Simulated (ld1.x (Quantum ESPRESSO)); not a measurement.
**Cutoff test, ytterbium (Yb), PAW**

```json
{
 "Element": "Yb (Z = 70)",
 "Generator": "ld1.x (Quantum ESPRESSO) 7.5",
 "Type": "PAW",
 "Functional": "PBEsol",
 "Relativity": "scalar-relativistic",
 "Frozen core": "[Kr] 4d10 4f14",
 "Valence charge": "10",
 "Reference configuration": "5s2 5p6 5d0 6s1 6p0 (charge +1)",
 "Partial waves": "5s (bound): rcut 1.95, rcutus 2.35 bohr; 6s (bound): rcut 1.95, rcutus 2.35 bohr; 5p (bound): rcut 2.10, rcutus 2.45 bohr; 6p (bound, empty): rcut 2.10, rcutus 2.45 bohr; 5d (bound, empty): rcut 3.55, rcutus 3.90 bohr; 5d channel at -0.1 Ry: rcut 3.55, rcutus 3.90 bohr",
 "Local potential": "all-electron potential smoothed inside 3.45 bohr (lloc = -1)",
 "Core correction": "a·sin(br)/r model core, default radius (ld1.x builds one for every PAW set, though the input has nlcc=.false.)",
 "Augmentation charge": "PSQ, inside the norm-conserving radii"
}
```

The pseudo-atom Hamiltonian at the reference potential is diagonalised in spherical Bessel functions j_l(qr) that vanish at 20 bohr, with q² up to the cutoff. All-electron valence levels (Ry): 5s -4.5418, 6s -0.6806, 5p -2.5187, 6p -0.4031, 5d -0.4756.

Q: How do the lowest levels (Ry) of each channel move with the cutoff, and are there ghosts?

A:

```
cutoff (Ry)     s #1     s #2     s #3     p #1     p #2     p #3     d #1     d #2     f #1  Σ f·Δε (mRy)
          8  -4.5352  -0.6065  -0.1902  -2.4929  -0.3592  -0.1185  -0.4755  -0.1389  -0.0698         242.1
         10  -4.5406  -0.6315  -0.1967  -2.5108  -0.3652  -0.1204  -0.4756  -0.1395  -0.0698          99.0
         12  -4.5413  -0.6562  -0.2030  -2.5168  -0.3720  -0.1226  -0.4756  -0.1395  -0.0698          36.6
         15  -4.5414  -0.6726  -0.2071  -2.5183  -0.3869  -0.1274  -0.4756  -0.1395  -0.0698          11.2
         18  -4.5417  -0.6799  -0.2090  -2.5184  -0.3972  -0.1308  -0.4756  -0.1395  -0.0698           3.1
         21  -4.5418  -0.6802  -0.2091  -2.5186  -0.4019  -0.1323  -0.4756  -0.1395  -0.0698           1.5
         25  -4.5418  -0.6803  -0.2091  -2.5187  -0.4027  -0.1326  -0.4756  -0.1395  -0.0698           0.6
         30  -4.5418  -0.6805  -0.2091  -2.5187  -0.4029  -0.1326  -0.4756  -0.1395  -0.0698           0.4
         35  -4.5418  -0.6806  -0.2091  -2.5187  -0.4031  -0.1327  -0.4756  -0.1395  -0.0698           0.2
        400  -4.5418  -0.6806  -0.2091  -2.5187  -0.4031  -0.1327  -0.4756  -0.1395  -0.0698           0.0
```

Result: no extra level below or beside the all-electron valence levels (s, p, d, f tested); 10 mRy is reached at 18 Ry and 1 mRy at 25 Ry.

Test run stopped at test 1 of 7 (negative rho).

The calculation behind this needed 4.8 s of wall time on one thread (processor not recorded).
